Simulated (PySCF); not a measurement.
**How the method moves the HOMO and LUMO of `FC(F)(F)[Se][SiH3]`**

CH3F3SeSi.
Cartesian coordinates in Å at the PBE0-D3(BJ)/def2-SVP level; atoms count from 1:
```
atom  x, y, z in Å
F1    -1.035    1.354    0.706
C2    -1.493    0.472   -0.176
F3    -2.696    0.863   -0.570
F4    -1.617   -0.692    0.455
Se5   -0.335    0.342   -1.758
Si6    1.512   -0.465   -0.657
H7     1.996    0.513    0.357
H8     1.215   -1.774   -0.010
H9     2.510   -0.630   -1.751
```

Basis pcSseg-2 throughout (PySCF), one geometry. Geometry: PBE0-D3(BJ)/def2-SVP; no solvent, vibrations or thermal averaging. The calculation is non-relativistic, for selenium too.

Problem. How do the orbital energies, the gap and the dipole change with the method?

Solution. 
```json
{"method": "BLYP", "kind": "GGA", "HOMO (eV)": "-6.17", "LUMO (eV)": "-1.61", "gap (eV)": "4.56", "μ (D)": "1.62", "SCF cycles": "13"}
{"method": "B97-D", "kind": "GGA", "HOMO (eV)": "-6.29", "LUMO (eV)": "-1.63", "gap (eV)": "4.66", "μ (D)": "1.58", "SCF cycles": "13"}
{"method": "OPBE", "kind": "GGA", "HOMO (eV)": "-6.32", "LUMO (eV)": "-1.54", "gap (eV)": "4.77", "μ (D)": "1.45", "SCF cycles": "13"}
{"method": "PBE", "kind": "GGA", "HOMO (eV)": "-6.32", "LUMO (eV)": "-1.70", "gap (eV)": "4.62", "μ (D)": "1.56", "SCF cycles": "13"}
{"method": "KT3", "kind": "GGA", "HOMO (eV)": "-6.40", "LUMO (eV)": "-1.74", "gap (eV)": "4.66", "μ (D)": "1.60", "SCF cycles": "13"}
{"method": "KT2", "kind": "GGA", "HOMO (eV)": "-6.41", "LUMO (eV)": "-1.81", "gap (eV)": "4.60", "μ (D)": "1.65", "SCF cycles": "12"}
{"method": "BP86", "kind": "GGA", "HOMO (eV)": "-6.42", "LUMO (eV)": "-1.79", "gap (eV)": "4.63", "μ (D)": "1.57", "SCF cycles": "13"}
{"method": "LDA", "kind": "LDA", "HOMO (eV)": "-6.47", "LUMO (eV)": "-1.92", "gap (eV)": "4.55", "μ (D)": "1.72", "SCF cycles": "13"}
{"method": "B97-2", "kind": "global hybrid", "HOMO (eV)": "-7.28", "LUMO (eV)": "-0.86", "gap (eV)": "6.42", "μ (D)": "1.74", "SCF cycles": "12"}
{"method": "B3LYP", "kind": "global hybrid", "HOMO (eV)": "-7.30", "LUMO (eV)": "-1.08", "gap (eV)": "6.22", "μ (D)": "1.81", "SCF cycles": "12"}
{"method": "PBE0", "kind": "global hybrid", "HOMO (eV)": "-7.54", "LUMO (eV)": "-0.84", "gap (eV)": "6.70", "μ (D)": "1.78", "SCF cycles": "12"}
{"method": "mPW1PW91", "kind": "global hybrid", "HOMO (eV)": "-7.56", "LUMO (eV)": "-0.85", "gap (eV)": "6.71", "μ (D)": "1.78", "SCF cycles": "12"}
{"method": "BHandHLYP", "kind": "global hybrid", "HOMO (eV)": "-8.61", "LUMO (eV)": "0.05", "gap (eV)": "8.66", "μ (D)": "2.04", "SCF cycles": "11"}
{"method": "CAM-B3LYP", "kind": "range-separated hybrid", "HOMO (eV)": "-8.85", "LUMO (eV)": "0.17", "gap (eV)": "9.02", "μ (D)": "1.95", "SCF cycles": "12"}
{"method": "wB97X-D", "kind": "range-separated hybrid", "HOMO (eV)": "-9.34", "LUMO (eV)": "0.93", "gap (eV)": "10.27", "μ (D)": "1.83", "SCF cycles": "12"}
{"method": "LC-wPBE", "kind": "range-separated hybrid", "HOMO (eV)": "-10.21", "LUMO (eV)": "1.32", "gap (eV)": "11.53", "μ (D)": "1.93", "SCF cycles": "13"}
{"method": "HF", "kind": "Hartree–Fock", "HOMO (eV)": "-10.26", "LUMO (eV)": "2.24", "gap (eV)": "12.50", "μ (D)": "2.18", "SCF cycles": "11"}
```

The HOMO spans 4.09 eV, from BLYP down to HF, and the gap runs from 4.55 eV (LDA) to 12.50 eV (HF). Over the methods BLYP (0 %), B97-D (0 %), OPBE (0 %), PBE (0 %), KT3 (0 %), KT2 (0 %), BP86 (0 %), LDA (0 %), B97-2 (21 %), B3LYP (20 %), PBE0 (25 %), mPW1PW91 (25 %), BHandHLYP (50 %), HF (100 %), a straight line through the gap against the share of exact exchange rises by 0.79 eV for each 10 % (correlation coefficient 0.999). The dipole ranges from 1.45 D (OPBE) to 2.18 D (HF). This basis has no diffuse functions.

The vertical ΔSCF ionisation energy at CAM-B3LYP/def2-SVPD is 9.77 eV; −ε(HOMO) comes closest to it with wB97X-D (9.34 eV) and LC-wPBE (10.21 eV).

Cost: 18 timed runs behind this (inputs of 9 atoms) needed 31 to 70 s of wall time each (median 52 s), on one thread of Arm Neoverse V1 or Intel Xeon Platinum 8488C. For example: HF/pcSseg-2 NMR shielding, 31 s; LDA/pcSseg-2 NMR shielding, 46 s; B97-D/pcSseg-2 NMR shielding, 50 s; BHandHLYP/pcSseg-2 NMR shielding, 52 s; OPBE/pcSseg-2 NMR shielding, 62 s; LC-wPBE/pcSseg-2 NMR shielding, 70 s. This isn't a like-for-like benchmark. The hosts were shared, so the times are rough.
